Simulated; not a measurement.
Species: P IV. Configuration: [He] 2s1 2p6 3s2 4s1 (not the ground configuration).

Method: Dirac Kohn-Sham, PBE, spin-unpolarised, spherical densities, finite nucleus; Fermi nuclear charge, rms radius 3.1889 fm; computed with a radial shooting solver on a logarithmic mesh with Libxc functionals.

Energy parts (hartree):
total: -332.14611
kinetic: 333.43122
electron-nucleus: -767.82064
Hartree: 123.03652
exchange-correlation: -20.79321

Orbitals (lengths in bohr, moments of r in powers of bohr; <r^-3> diverges for s and p1/2; r(max) is where P^2 peaks; r(90%) holds 90 % of the orbital's charge):
orbital  occ.  eigenvalue (hartree)   r(max)      <r^4>  <r^-3>  r(90%)
1s1/2       2             -79.49605  0.06760  0.0005378       -   0.185
2s1/2       1              -8.84759   0.4134     0.1670       -   0.792
2p1/2       2              -7.09921   0.3460     0.1537       -   0.772
2p3/2       4              -7.06306   0.3476     0.1560   67.13   0.775
3s1/2       2              -2.02667    1.369      11.14       -    2.26
4s1/2       1              -0.78690    3.308      247.3       -    4.88

The highest occupied level is 4s1/2 at -21.413 eV. The electron density at the nucleus is 2327 e/bohr^3. The density falls to 0.001 e/bohr^3 at r = 4.36 bohr.

Cost: the calculation behind this took 0.05 s (wall time) on one thread (processor not recorded).
